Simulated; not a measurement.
All-electron atom: the lawrencium ion Lr27+ in [Xe] 4f14 5d8. Method: scalar-relativistic Kohn-Sham, PBEsol, spin-polarised, spherical densities, finite nucleus; open shells are filled with parallel spins first (spin-orbit coupling, left out, can overturn this in heavy ions); Fermi nuclear charge, rms radius 5.95 fm (estimated from 0.836 A^(1/3) + 0.57 fm); computed with a radial shooting solver on a logarithmic mesh with Libxc functionals.

Normalised radial functions P(r) = r R(r), r in bohr:

```
   r/bohr * 5d down (the largest magnitude, 1.52, reaches the edge; | marks zero)
  0.00108                             *
 0.001406                             *
 0.001831                             *
 0.002384                             *
 0.003104                             *
 0.004042                             *
 0.005263                             *
 0.006853                             *
 0.008852                             *
  0.01153                             |*
  0.01501                             |*
  0.01954                             | *
  0.02545                             |  *
  0.03314                             |    *
  0.04315                             |       *
  0.05618                             |         *
  0.07316                             |           *
  0.09526                             |         *
    0.124                             |  *
   0.1615                     *       |
   0.2103             *               |
   0.2739                *            |
   0.3566                             |*
   0.4643                             |                  *
   0.6046                             |                          *
   0.7873                             |                    *
    1.025                             |         *
    1.335                             | *
    1.738                             *
```

5d down: eigenvalue -807.86 eV, 2 radial nodes at r = 0.133, 0.351 bohr, <r> = 0.630 bohr, 90 % of the charge inside 0.893 bohr.

The run behind this took 0.27 s on one thread (processor not recorded).
